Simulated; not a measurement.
Program: an electronic-structure code. Geometries: PBE0-D4/def2-TZVP. ΔE: electronic, gas phase. CCSD(T)/CBS is the MP2 limit (def2-TZVPP, def2-QZVPP) plus CCSD(T) − MP2 in def2-TZVPP, frozen cores. This one scheme is used for every species. Each species was taken in one conformer, which may not be the lowest.

`BC(F)C[SiH3]` + H₂ → `FCC[SiH3]` + BH₃  (hydrogenolysis of a C–B bond)

```json
{"species": "`BC(F)C[SiH3]`", "CCSD(T)/CBS(def2) energy (Eh)": "-494.54718"}
{"species": "H₂", "CCSD(T)/CBS(def2) energy (Eh)": "-1.17544"}
{"species": "`FCC[SiH3]`", "CCSD(T)/CBS(def2) energy (Eh)": "-469.17718"}
{"species": "BH₃", "CCSD(T)/CBS(def2) energy (Eh)": "-26.55200"}
```

Q: Work out ΔE.

A: ΔE = (-469.17718) + (-26.55200) − (-494.54718) − (-1.17544) = -0.00656 Eh = -17.2 kJ/mol.

Q: What do rigid-rotor, harmonic-oscillator terms from PBE0-D4/def2-TZVP frequencies (298.15 K, 1 bar) make of the CCSD(T)/CBS value? (Estimate.)

A: The calculation gave: ΔZPE = +15.8 kJ/mol, ΔH = -4.0 kJ/mol, ΔS = 25 J/(mol·K), ΔG = -11.4 kJ/mol. Modes under 50 cm⁻¹ make the entropy rough.

Largest T1 diagnostic among the species: 0.012.

From BLYP to BHLYP (50 % exact exchange), in def2-TZVPP and without D4, ΔE moves by −11.9 kJ/mol. The D4 term adds +8.6 kJ/mol with B3LYP and +4.6 kJ/mol with PBE0; it sums over pairs of atoms, weighted by their polarisabilities, and B3LYP, whose exchange is more repulsive, gets the larger term. At CCSD(T), def2-SVP lies −4.9 kJ/mol from the extrapolated value and def2-TZVPP −2.7 kJ/mol.

B3LYP here is the variant with VWN-RPA as its local correlation; programs differ in this.

Wall times of runs on species here (2 to 13 atoms): PBE0-D4/def2-TZVPP single point (4 runs), 0.05 to 6.5 s each; CCSD(T)/def2-SVP single point (4 runs), 0.1 to 11 s each; MP2/def2-QZVPP single point (2 runs), 35 to 49 s each; CCSD(T)/def2-TZVPP single point (4 runs), 0.1 s to 9.1 min each. They ran on 2 to 4 threads of Arm Neoverse V1 (where recorded). Some hosts were shared, so the times are rough. The program was a development build.
